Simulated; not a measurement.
Reactions of BrCdHO, SMILES `[OH][Cd][Br]`.

Computed with an electronic-structure code on PBE0-D4/def2-TZVP structures; ΔE is electronic, products minus reactants. CBS: MP2 limit from def2 TZ/QZ plus the TZ coupled-cluster correction, frozen cores. This one scheme is used for every species. DFT in def2-TZVPP. B3LYP here is the variant with VWN-RPA as its local correlation; programs differ in this. def2 core potentials past Kr. For Br, Cd outer-core shells are correlated without core-valence functions, which leaves a few kJ/mol of doubt a bond. Scalar relativity is left out up to krypton. One conformer a species, not always the lowest.

| reaction | B3LYP-D4 (kJ/mol) | RPA@PBE/def2-TZVPP (kJ/mol) | PBE0-D4 (kJ/mol) |
| --- | --- | --- | --- |
| `[OH][Cd][Br]` + NH₃ → `[NH2][Cd][OH]` + HBr | 151 | 136 | 156 |
| `[OH][Cd][Br]` + CH₃OH → `C[O][Cd][OH]` + HBr | 143 | 130 | 152 |
| `[OH][Cd][Br]` + CH₄ → `[CH3][Cd][OH]` + HBr | 158 | 141 | 158 |
| `[OH][Cd][Br]` + silanol → `[OH][Cd][O][SiH3]` + HBr | 115 | 98 | 123 |

Problem. Give the CCSD(T)/CBS values in the same order. (An estimate is asked.)

Solution. The calculation gave: 155, 151, 159, 119 kJ/mol.

Largest T1 diagnostic: 0.017, for `C[O][Cd][OH]`.

Wall-clock times of runs on species here (2 to 8 atoms): PBE0-D4/def2-TZVPP single point (10 runs), 0.25 to 2.8 s each; PBE0-D4/def2-TZVP vibrational analysis (10 runs), 1.7 to 90 s each. They ran on 2 to 4 threads of various AMD EPYC and Arm Neoverse processors (where recorded). Some hosts were shared with other jobs. The program was a development build.
